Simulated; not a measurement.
Dispersion coefficients C6 (hartree bohr^6) between ground-configuration atoms and ions, from the Casimir-Polder integral (3/pi) of alpha_A(iw) alpha_B(iw). All-electron calculation, non-relativistic Kohn-Sham, LDA (Slater exchange, VWN5 correlation), spin-polarised, spherical densities, point nucleus. Program: a radial shooting solver on a logarithmic mesh with Libxc functionals. Response by self-consistent Sternheimer equations with the Hartree and adiabatic LDA kernel.

\begin{tabular}{lrrrrrrrrr}
C6 & Pd & Ag+ & Cd2+ & In3+ & Sn4+ & Sb5+ & Te6+ & I7+ & Xe8+ \\ \hline
Pd & 203.2 &  &  &  &  &  &  &  &  \\
Ag+ & 105.8 & 59.99 &  &  &  &  &  &  &  \\
Cd2+ & 66.82 & 39.72 & 27.10 &  &  &  &  &  &  \\
In3+ & 46.43 & 28.46 & 19.82 & 14.73 &  &  &  &  &  \\
Sn4+ & 34.25 & 21.45 & 15.17 & 11.40 & 8.915 &  &  &  &  \\
Sb5+ & 26.34 & 16.75 & 11.99 & 9.099 & 7.166 & 5.797 &  &  &  \\
Te6+ & 20.89 & 13.45 & 9.713 & 7.425 & 5.885 & 4.786 & 3.968 &  &  \\
I7+ & 16.96 & 11.02 & 8.019 & 6.168 & 4.914 & 4.014 & 3.342 & 2.823 &  \\
Xe8+ & 14.02 & 9.182 & 6.724 & 5.199 & 4.160 & 3.412 & 2.850 & 2.415 & 2.071 \\
\end{tabular}

Static polarisabilities (bohr^3): Pd ([Kr] 4d10) 28.36, Ag+ ([Kr] 4d10) 10.12, Cd2+ ([Kr] 4d10) 5.372, In3+ ([Kr] 4d10) 3.369, Sn4+ ([Kr] 4d10) 2.323, Sb5+ ([Kr] 4d10) 1.703, Te6+ ([Kr] 4d10) 1.303, I7+ ([Kr] 4d10) 1.029, Xe8+ ([Kr] 4d10) 0.8326. The combination rule 2 Ca Cb / ((alpha_b/alpha_a) Ca + (alpha_a/alpha_b) Cb) gives 7.157 for Sb5+-Sn4+, against 7.166 from the integral.

Run times: 9 timed runs behind this took 1.1 to 1.3 s of wall time each (median 1.1 s), on one thread (processor not recorded).
